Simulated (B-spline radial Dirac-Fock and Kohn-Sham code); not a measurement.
# Electron momentum distribution of Bk⁵²⁺: Compton profiles

System: the Bk⁵²⁺ ion in the configuration 1s2 2s2 2p6 3s2 3p6 3d10 4s2 4p6 4d9.

Calculated with a radial B-spline solver, using the impulse approximation on configuration-average Dirac-Fock orbitals. pz is in atomic units of momentum; subshell profiles are per electron, for a selection of subshells; open shells are spread over both j values by their weights.

```
  pz   J total  J 1s1/2   J 2s1/2   J 4p3/2   J 4d5/2
   0     1.678  0.00682    0.0246    0.0648    0.0483
0.62     1.674  0.00681    0.0246    0.0648    0.0483
 0.9     1.669  0.00681    0.0245    0.0648    0.0483
 1.3     1.659  0.00681    0.0245    0.0647    0.0483
 1.9     1.636  0.00681    0.0244    0.0641    0.0483
 2.7     1.593  0.00680    0.0241    0.0622    0.0482
 3.9     1.496  0.00679    0.0237    0.0557    0.0474
 5.6     1.305  0.00677    0.0227    0.0398    0.0435
 8.1    0.9791  0.00671    0.0208    0.0167    0.0303
  12    0.6074  0.00659    0.0171   0.00639   0.00940
  17    0.3824  0.00637    0.0121   0.00513   0.00291
  24    0.2156  0.00598   0.00632   0.00122   0.00249
  35   0.09369  0.00521   0.00182  0.000460  0.000816
  51   0.03485  0.00400  0.000603  0.000274  0.000106
  73   0.01300  0.00259  0.000554  6.78e-05  8.74e-06
 110  0.004152  0.00118  0.000303  7.55e-06    < 1e-6
```

J(0) = 1.678. The 4d5/2 subshell gives the largest part, 16 %.

Mean momentum ⟨p⟩ by subshell (a.u.): 1s1/2 124, 2s1/2 43.9, 2p1/2 56.7, 2p3/2 44.0, 3s1/2 21.8, 3p1/2 25.9, 3p3/2 22.2, 3d3/2 26.5, 3d5/2 25.4, 4s1/2 12.8, 4p1/2 14.4, 4p3/2 13.0, 4d3/2 14.8, 4d5/2 14.4.
